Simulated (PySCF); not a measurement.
BH₆N, neutral, multiplicity 1. Atoms are numbered in the order given.

```xyz
8

B      0.0000     0.0000     0.9252
H      0.0000    -1.1695     1.2391
H      1.0128     0.5847     1.2391
H     -1.0128     0.5847     1.2391
N      0.0000     0.0000    -0.7249
H     -0.8213    -0.4742    -1.0898
H      0.8213    -0.4742    -1.0898
H      0.0000     0.9484    -1.0898
```
Charge 0, spin multiplicity 1.

Geometry optimised at r2SCAN-D4/def2-TZVP.

These are B3LYP/pcSseg-2 in PySCF values and carry that method's errors.

GIAO shieldings, no solvent; atoms alike by connectivity are averaged. δ = σ(ref) − σ: ¹¹B against BF3 (σ = 86.3 ppm); ¹H against TMS (σ = 31.68 ppm); ¹⁵N against NH3 (σ = 260.3 ppm), references at their B3LYP-D3(BJ)/def2-TZVP geometries, non-relativistic.

| nucleus | atoms | count | δ (ppm) |
|---|---|---|---|
| ¹¹B | B1 | 1 | -33.2 |
| ¹H | H6, H7, H8 | 3 | 2.75 |
| ¹H | H2, H3, H4 | 3 | 2.20 |
| ¹⁵N | N5 | 1 | 37.0 |
